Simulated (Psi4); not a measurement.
I4Ti, singlet, geometry from GFN2-xTB (such geometries of metal compounds can be far from the true shape) (all electrons, no relativity).

Psi4 was given this input:
```
memory 2 GB

molecule mol {
0 1
  Ti   -0.000000    0.000000   -0.000000
  I     2.095241   -0.595467   -1.496032
  I     0.787832    0.442030    2.483275
  I    -1.173643    2.168196   -0.950901
  I    -1.709430   -2.014759   -0.036342
}

set basis sto-3g
set reference rks
set scf_type pk
set puream true
set d_convergence 1e-8
set dft_radial_points 99
set dft_spherical_points 590

energy('b3lyp')
print_variables()
```

Question: What total energy does B3LYP/STO-3G in Psi4 1.11 give?

Answer: -768787.1129 eV

Question: What number of basis functions does B3LYP/STO-3G give?

Answer: 126

Question: Give the dipole moment at the level B3LYP/STO-3G.

Answer: 0.00 D

Question: Give the nuclear repulsion energy at the level B3LYP/STO-3G.

Answer: 3000.8426 Eh
